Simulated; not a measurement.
PBE against PBE0 for [H3O3Si]+. Each level is taken at its own relaxed geometries (where no basis is named, def2-TZVP; DFT functionals carry a dispersion term only where D3 is named).

The structure compared is the lowest at PBE0 among those that both levels reach and that pass the checks made (modes over 15 cm⁻¹, clear bonding, no singlet with degenerate open orbitals and, where defined, T1 under 0.022 for singlets or 0.03 for open shells and <S²> within 0.1 of the pure value). Its geometry at PBE0:

```xyz
7

O     -1.2107    -0.9745    -0.6797
Si    -0.0541    -0.1396    -0.0473
O     -0.2507     1.4011     0.1458
O      1.1994    -0.9916     0.3251
H     -2.0630    -0.6353    -0.9768
H      0.3445     2.0643     0.5111
H      2.0345    -0.7245     0.7218
```
Charge +1, spin multiplicity 1.

| quantity | PBE | r2SCAN | B3LYP (VWN5) | PBE0 |
|---|---|---|---|---|
| mean O–H bond of the singlet (Å) | … | 0.966 | 0.966 | 0.963 |
| mean O–Si bond of the singlet (Å) | … | 1.565 | 1.566 | 1.562 |
| highest mode of the singlet (cm⁻¹) | … | 3834 | 3825 | 3882 |
| harmonic zero-point energy of the singlet (kcal/mol) | … | 26.95 | 26.85 | 27.16 |

Q: Estimate the withheld PBE values from the levels shown.

A: 
- mean O–H bond of the singlet (Å), PBE: 0.975
- mean O–Si bond of the singlet (Å), PBE: 1.582
- highest mode of the singlet (cm⁻¹), PBE: 3727
- harmonic zero-point energy of the singlet (kcal/mol), PBE: 26.22

PBE − PBE0: mean O–H bond of the singlet (Å) +0.011; mean O–Si bond of the singlet (Å) +0.020; highest mode of the singlet (cm⁻¹) -155; harmonic zero-point energy of the singlet (kcal/mol) -0.94.

Singlets are unrestricted at PBE, r2SCAN, B3LYP (VWN5), PBE0. Only some starts were tried; other isomers or loose complexes may lie lower. Multiplicity 3 is left out (unconverged or unlike at the two levels, or too high above the lowest end found). Modes are matched by rank, not by symmetry. 

PBE0 is itself an approximate functional, so these are differences between two approximations. Differences are taken before rounding.
Bonds are judged by distance (1.2 times the sum of covalent radii, 1.32 for bridging hydrogen, 1.5 where pieces are held stiffly; atoms across a flat four-ring of two O, N, S or halogen bridges, and doubly bridged s-block atoms, are not joined).
